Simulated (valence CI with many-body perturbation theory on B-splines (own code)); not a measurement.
**E1 line list for Og CXIII**

Calculated by configuration interaction combined with many-body perturbation theory (CI+MBPT): four valence electrons over a frozen Dirac-Fock core [He], a basis of 11 s, 11 p, 9 d, 7 f, 5 g, 2 h, 1 i functions for each j, with the one-electron correlation potential Σ1, the two-electron term Σ2, the three-electron term Σ3, Breit, model QED; selected CI, second order for the rest (own B-spline code, finite nucleus).

No measured spectrum was set against this ion. As an estimate, large intervals hold to a few tenths of a per cent, small ones and those within an open d or f shell to about a per cent. Among the levels kept, up to 300 cm⁻¹ of a level comes from second order outside the variational space, and about a tenth of that is noise between levels of different J, which matters for small intervals. The start configuration was taken from a lighter ion of the sequence.

Lines 151 to 200 of 236 in falling wavelength, among levels below 399550 × 10³ cm⁻¹, chosen from the strongest by gf and those to the six lowest levels. Wavelengths and rates use the calculated energies. Electric multipoles are in the length gauge, E1 and E2 with the static RPA response of the core. Weak lines are less certain than strong ones. Lines between different terms over intervals too small for the method are left out, as are lines whose strength nearly cancels. The highest levels of a list are the least certain.

Levels are named by their leading jj configuration (3d3/2^4 stands for four electrons in 3d with j = 3/2), which in mixed levels can hold well under half, so a name can repeat and another be missing. Letters in brackets count levels of one name in rising energy.

| λ vac (nm) | Upper | Lower | A (s⁻¹) | S (a.u.) with core polarisation | S without |
| --- | --- | --- | --- | --- | --- |
| 0.07818 | (2s 2p3/2^3) J=2 | (2s^2 2p3/2^2) J=2 | 1.81e+15 | 2.13e-03 | 2.13e-03 |
| 0.07818 | (2p1/2 2p3/2^3) J=2 | (2s 2p1/2 2p3/2^2) J=1 [b] | 3.36e+13 | 3.97e-05 | 3.97e-05 |
| 0.07817 | (2p1/2 2p3/2^3) J=2 | (2s 2p1/2 2p3/2^2) J=1 [a] | 1.22e+15 | 1.43e-03 | 1.44e-03 |
| 0.07817 | (2p1/2 2p3/2^3) J=1 | (2s 2p1/2 2p3/2^2) J=2 [b] | 5.30e+14 | 3.74e-04 | 3.75e-04 |
| 0.07814 | (2p1/2 2p3/2^3) J=2 | (2s 2p1/2 2p3/2^2) J=2 [b] | 3.35e+15 | 3.95e-03 | 3.95e-03 |
| 0.07812 | (2s 2p1/2^2 2p3/2) J=1 | (2s^2 2p1/2^2) J=0 | 2.46e+15 | 1.74e-03 | 1.74e-03 |
| 0.07803 | (2p1/2 2p3/2^3) J=1 | (2s 2p1/2 2p3/2^2) J=0 | 6.04e+14 | 4.25e-04 | 4.25e-04 |
| 0.07793 | (2s 2p3/2^3) J=1 | (2s^2 2p3/2^2) J=0 | 1.19e+15 | 8.34e-04 | 8.34e-04 |
| 0.07793 | (2s 2p1/2 2p3/2^2) J=0 | (2s^2 2p1/2 2p3/2) J=1 | 1.89e+15 | 4.41e-04 | 4.41e-04 |
| 0.07784 | (2p1/2^2 2p3/2^2) J=0 | (2s 2p1/2^2 2p3/2) J=1 | 3.72e+15 | 8.67e-04 | 8.67e-04 |
| 0.07781 | (2s 2p1/2 2p3/2^2) J=2 [b] | (2s^2 2p1/2 2p3/2) J=2 | 3.40e+15 | 3.95e-03 | 3.95e-03 |
| 0.07779 | (2s 2p1/2 2p3/2^2) J=2 [b] | (2s^2 2p1/2 2p3/2) J=1 | 3.08e+14 | 3.58e-04 | 3.58e-04 |
| 0.07779 | (2s 2p1/2 2p3/2^2) J=1 [a] | (2s^2 2p1/2 2p3/2) J=2 | 7.28e+14 | 5.07e-04 | 5.08e-04 |
| 0.07778 | (2s 2p1/2 2p3/2^2) J=1 [b] | (2s^2 2p1/2 2p3/2) J=2 | 1.51e+15 | 1.05e-03 | 1.05e-03 |
| 0.07777 | (2s 2p1/2 2p3/2^2) J=1 [a] | (2s^2 2p1/2 2p3/2) J=1 | 1.45e+15 | 1.01e-03 | 1.01e-03 |
| 0.07775 | (2s 2p1/2 2p3/2^2) J=1 [b] | (2s^2 2p1/2 2p3/2) J=1 | 1.98e+15 | 1.38e-03 | 1.38e-03 |
| 0.07760 | (2p1/2^2 2p3/2^2) J=2 | (2s 2p1/2^2 2p3/2) J=2 | 1.84e+15 | 2.12e-03 | 2.12e-03 |
| 0.07729 | (2s 2p3/2^3) J=1 | (2s^2 2p3/2^2) J=2 | 3.14e+15 | 2.14e-03 | 2.15e-03 |
| 0.07709 | (2p1/2 2p3/2^3) J=2 | (2s 2p1/2 2p3/2^2) J=3 | 9.06e+14 | 1.02e-03 | 1.03e-03 |
| 0.07698 | (2p1/2 2p3/2^3) J=1 | (2s 2p1/2 2p3/2^2) J=2 [a] | 1.06e+15 | 7.19e-04 | 7.20e-04 |
| 0.07696 | (2p1/2 2p3/2^3) J=2 | (2s 2p1/2 2p3/2^2) J=2 [a] | 1.72e+13 | 1.94e-05 | 1.94e-05 |
| 0.07195 | (2s^2 2p1/2 4s) J=1 | (2s^2 2p3/2^2) J=2 | 1.15e+10 | 6.33e-09 | 6.33e-09 |
| 0.07013 | (2s 2p1/2^2 4p1/2) J=1 | (2s^2 2p3/2^2) J=2 | 2.37e+08 | 1.21e-10 | 1.21e-10 |
| 0.06114 | (2s^2 2p1/2 3p1/2) J=1 | (2s 2p1/2^2 2p3/2) J=1 | 9.74e+11 | 3.30e-07 | 3.30e-07 |
| 0.06071 | (2s^2 2p1/2 3p1/2) J=0 | (2s 2p1/2^2 2p3/2) J=1 | 1.59e+14 | 1.76e-05 | 1.75e-05 |
| 0.06059 | (2s^2 2p1/2 3p1/2) J=1 | (2s 2p1/2^2 2p3/2) J=2 | 2.64e+12 | 8.69e-07 | 8.69e-07 |
| 0.06023 | (2s 2p1/2^2 3s) J=1 | (2s 2p1/2^2 2p3/2) J=1 | 4.88e+14 | 1.58e-04 | 1.58e-04 |
| 0.05990 | (2s 2p1/2^2 3s) J=0 | (2s 2p1/2^2 2p3/2) J=1 | 2.73e+15 | 2.89e-04 | 2.89e-04 |
| 0.05970 | (2s 2p1/2^2 3s) J=1 | (2s 2p1/2^2 2p3/2) J=2 | 2.50e+15 | 7.88e-04 | 7.88e-04 |
| 0.05964 | (2s^2 2p1/2 3s) J=1 | (2s^2 2p1/2 2p3/2) J=2 | 2.47e+15 | 7.76e-04 | 7.76e-04 |
| 0.05962 | (2s^2 2p1/2 3s) J=0 | (2s^2 2p1/2 2p3/2) J=1 | 2.96e+15 | 3.10e-04 | 3.10e-04 |
| 0.05962 | (2s^2 2p1/2 3s) J=1 | (2s^2 2p1/2 2p3/2) J=1 | 4.92e+14 | 1.55e-04 | 1.54e-04 |
| 0.05813 | (2s 2p1/2^2 3p1/2) J=1 | (2s^2 2p1/2 2p3/2) J=2 | 3.44e+12 | 1.00e-06 | 1.00e-06 |
| 0.05812 | (2s 2p1/2^2 3p1/2) J=1 | (2s^2 2p1/2 2p3/2) J=1 | 8.79e+11 | 2.56e-07 | 2.55e-07 |
| 0.05808 | (2s 2p1/2^2 3p1/2) J=0 | (2s^2 2p1/2 2p3/2) J=1 | 2.28e+13 | 2.20e-06 | 2.20e-06 |
| 0.04992 | (2s^2 2p1/2 3p3/2) J=2 | (2s 2p1/2^2 2p3/2) J=1 | 1.01e+12 | 3.11e-07 | 3.11e-07 |
| 0.04991 | (2s^2 2p1/2 3p3/2) J=1 | (2s 2p1/2^2 2p3/2) J=1 | 1.79e+11 | 3.29e-08 | 3.29e-08 |
| 0.04955 | (2s^2 2p1/2 3p3/2) J=2 | (2s 2p1/2^2 2p3/2) J=2 | 7.63e+10 | 2.29e-08 | 2.29e-08 |
| 0.04954 | (2s^2 2p1/2 3p3/2) J=1 | (2s 2p1/2^2 2p3/2) J=2 | 1.34e+10 | 2.42e-09 | 2.42e-09 |
| 0.04888 | (2s 2p1/2^2 3d3/2) J=2 | (2s 2p1/2^2 2p3/2) J=1 | 1.47e+14 | 4.24e-05 | 4.25e-05 |
| 0.04887 | (2s 2p1/2^2 3d3/2) J=1 | (2s 2p1/2^2 2p3/2) J=1 | 1.41e+15 | 2.44e-04 | 2.44e-04 |
| 0.04853 | (2s 2p1/2^2 3d3/2) J=2 | (2s 2p1/2^2 2p3/2) J=2 | 1.63e+15 | 4.60e-04 | 4.60e-04 |
| 0.04852 | (2s 2p1/2^2 3d3/2) J=1 | (2s 2p1/2^2 2p3/2) J=2 | 2.93e+14 | 4.96e-05 | 4.96e-05 |
| 0.04849 | (2s^2 2p1/2 3d3/2) J=2 | (2s^2 2p1/2 2p3/2) J=2 | 1.60e+15 | 4.50e-04 | 4.50e-04 |
| 0.04849 | (2s^2 2p1/2 3d3/2) J=2 | (2s^2 2p1/2 2p3/2) J=1 | 1.79e+14 | 5.04e-05 | 5.04e-05 |
| 0.04845 | (2s^2 2p1/2 3d3/2) J=1 | (2s^2 2p1/2 2p3/2) J=2 | 2.89e+14 | 4.87e-05 | 4.87e-05 |
| 0.04844 | (2s^2 2p1/2 3d3/2) J=1 | (2s^2 2p1/2 2p3/2) J=1 | 1.48e+15 | 2.49e-04 | 2.49e-04 |
| 0.04794 | (2s 2p1/2^2 3p3/2) J=2 | (2s^2 2p1/2 2p3/2) J=2 | 2.77e+11 | 7.52e-08 | 7.52e-08 |
| 0.04793 | (2s 2p1/2^2 3p3/2) J=2 | (2s^2 2p1/2 2p3/2) J=1 | 7.52e+12 | 2.04e-06 | 2.04e-06 |
| 0.04790 | (2s 2p1/2^2 3p3/2) J=1 | (2s^2 2p1/2 2p3/2) J=2 | 1.71e+12 | 2.78e-07 | 2.78e-07 |

Timing: the run behind this took 2.8 min on one thread of Arm Neoverse V1. The host was shared, so the time is rough.
